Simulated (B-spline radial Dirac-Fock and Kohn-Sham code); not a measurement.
**Auger decay of the 1s hole in Mc**

System: neutral moscovium, [Rn] 5f14 6d10 7s2 7p3 (predicted ground configuration).

Calculated with a radial atomic solver, using a relativistic independent-particle model: LDA orbitals of the hole state, radiative multipoles to third order, Auger rates from the Coulomb interaction with a continuum orbital, Dirac-Fock energies. Kinetic energies are configuration averages from the vacuum level; the two-hole energies are estimated from single-hole states. The rates lack the Breit term, which in heavy atoms raises K-L1L1 and K-L1L2.

```
transition  kinetic energy (eV)  width (meV)  share (%)
    K-L1L1             119657.9          509       13.4
    K-L1L2             120728.7         1030       27.1
    K-L1L3             133323.3          211        5.5
    K-L2L3             134316.2          398       10.4
    K-L3L3             146870.2         79.5        2.1
    K-L1M1             150918.6          215        5.6
    K-L1M2             151414.7          247        6.5
    K-L2M1             151979.7          174        4.6
    K-L2M3             155591.7         95.1        2.5
    K-L1N2             159447.8         71.0        1.9
```

The listed channels hold 80 % of the non-radiative rate. Summed by principal shells, of 3.81 eV in all: KLL 59.3 %, KLM 25.6 %, KLN 7.3 %, KMM 2.7 %, KLO 2.2 %, KMN 1.5 %.
